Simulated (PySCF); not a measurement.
The dipole of Cu(IH)(SiH3) (`[SiH3][Cu]<-[c-]1[nH]cc[nH+]1`) from its density and from atomic charges.

Coordinates (PBE0-D3(BJ)/def2-SVP, Å) and charges (e) from the PBE0/pcSseg-1 (pcSseg-2 on Cu) density (PySCF):

```
atom       x       y       z  Mulliken      IAO  Hirshfeld  ESP-fitted
 Cu1   0.016  -0.014  -1.380   +0.0240  +0.3754    +0.0647     -0.0029
  C2   0.017  -0.021   0.563   +0.2654  -0.1942    -0.0441     -0.0755
  N3   0.983  -0.429   1.416   -0.4136  -0.1994    -0.0530     -0.1297
  C4   0.630  -0.280   2.739   +0.0748  -0.1129    -0.0153     -0.1718
  C5  -0.622   0.249   2.729   +0.0757  -0.1125    -0.0152     -0.1964
  N6  -0.960   0.391   1.401   -0.4120  -0.1994    -0.0529     -0.0932
  H7   1.867  -0.800   1.090   +0.2196  +0.3097    +0.1671     +0.3212
  H8   1.280  -0.554   3.565   +0.1330  +0.1832    +0.0781     +0.2050
  H9  -1.282   0.528   3.546   +0.1330  +0.1832    +0.0780     +0.2096
 H10  -1.838   0.762   1.062   +0.2199  +0.3099    +0.1670     +0.3076
Si11  -0.018   0.021  -3.681   +0.0320  -0.1850    -0.0284     -0.1870
 H12   1.280   0.411  -4.352   -0.1172  -0.1192    -0.1152     -0.0618
 H13  -1.011   0.981  -4.297   -0.1183  -0.1197    -0.1157     -0.0629
 H14  -0.361  -1.289  -4.357   -0.1162  -0.1191    -0.1149     -0.0622
```

What dipole does each set of charges give (1 e·Å = 4.803 D), and what does the density give?

The full density gives (0.06, -0.08, 11.03) D, 11.03 D in size; dipole vectors point from the negative to the positive end.

```
    scheme    μx     μy     μz  size (D)  share of the full size (%)  angle to the full dipole (°)
  Mulliken  0.05  -0.08  10.52     10.52                          95                             0
       IAO  0.09  -0.11  11.51     11.51                         104                             0
 Hirshfeld  0.07  -0.09  10.43     10.43                          95                             0
ESP-fitted  0.06  -0.08  11.00     11.00                         100                             0
```

Which set comes closest?

Length of the difference vector: ESP-fitted 0.03 D, IAO 0.49 D, Mulliken 0.51 D, Hirshfeld 0.60 D. Closest: ESP-fitted. The schemes that divide the density aren't constrained to reproduce the dipole.

What is left for the Hirshfeld atoms' own dipoles?

The Hirshfeld atoms' densities add up to the full density, so μ = Σ q r + Σ (atomic dipoles). The atomic dipoles sum to (0.06, -0.08, 11.03) − (0.07, -0.09, 10.43) = (-0.01, 0.01, 0.60) D, 0.60 D in size.

With the origin at the mean of the coordinates, (-0.001, -0.003, 0.003) Å, which are the largest single terms, by size, of the Hirshfeld dipole along the direction of the full one?

H12 +2.41, H14 +2.40, H13 +2.40, H8 +1.34, H9 +1.32 D; all 14 atoms together +10.43 D. The single terms depend on the origin, their sum doesn't.

Give the size of the full dipole in other units.

11.03 D = 4.339 au = 2.296 e·Å = 36.78 × 10⁻³⁰ C·m.

Isolated species at its PBE0-D3(BJ)/def2-SVP geometry, gas phase.

These values come from a run that also computed NMR shieldings. Hardware: one thread, Intel Xeon at 2.50 GHz (x86_64), no GPU (shared host). Cost: 1.8 min (with the writing of density and orbital grids), 1.1 GiB resident at most.
